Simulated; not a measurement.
The neptunium ion Np20+, configuration [Xe] 4f14 5d5 (the NIST ground configuration). Calculated with a radial shooting solver on a logarithmic mesh with Libxc functionals: Dirac Kohn-Sham, LB94 model potential, spin-unpolarised, spherical densities, finite nucleus; open shells fill j = l - 1/2 first; Fermi nuclear charge, rms radius 5.7436 fm.

Normalised radial functions P(r) = r R(r) (large component), r in bohr:

r,5p3/2
0.001198,0.0047
0.001373,0.0060
0.001572,0.0077
0.001802,0.0098
0.002048,0.0124
0.002346,0.0157
0.002688,0.0200
0.003055,0.0250
0.0035,0.0316
0.004009,0.0398
0.004593,0.0500
0.005221,0.0617
0.005981,0.0768
0.006853,0.0950
0.007851,0.1169
0.008923,0.1410
0.01022,0.1706
0.01171,0.2044
0.01342,0.2419
0.01525,0.2799
0.01747,0.3216
0.02002,0.3621
0.02275,0.3959
0.02607,0.4228
0.02986,0.4345
0.03421,0.4243
0.03889,0.3882
0.04455,0.3164
0.05104,0.2067
0.05848,0.0610
0.06646,-0.1011
0.07614,-0.2831
0.08724,-0.4491
0.09915,-0.5606
0.1136,-0.5984
0.1301,-0.5257
0.1491,-0.3323
0.1695,-0.0561
0.1942,0.2892
0.2224,0.6109
0.2548,0.8194
0.2896,0.8437
0.3318,0.6513
0.3802,0.2534
0.4356,-0.2710
0.495,-0.7727
0.5672,-1.1957
0.6498,-1.4178
0.7385,-1.4171
0.8461,-1.2277
0.9694,-0.9242
1.111,-0.6021
1.262,-0.3492
1.446,-0.1658
1.657,-0.0651
1.898,-0.0207
2.157,-0.0056
2.472,-0.0011

5p3/2: eigenvalue -608.54 eV, 3 radial nodes at r = 0.0615, 0.173, 0.407 bohr, <r> = 0.718 bohr, 90 % of the charge inside 1.01 bohr.

Time and hardware: the run behind this took 0.31 s (wall time) on one thread (processor not recorded).
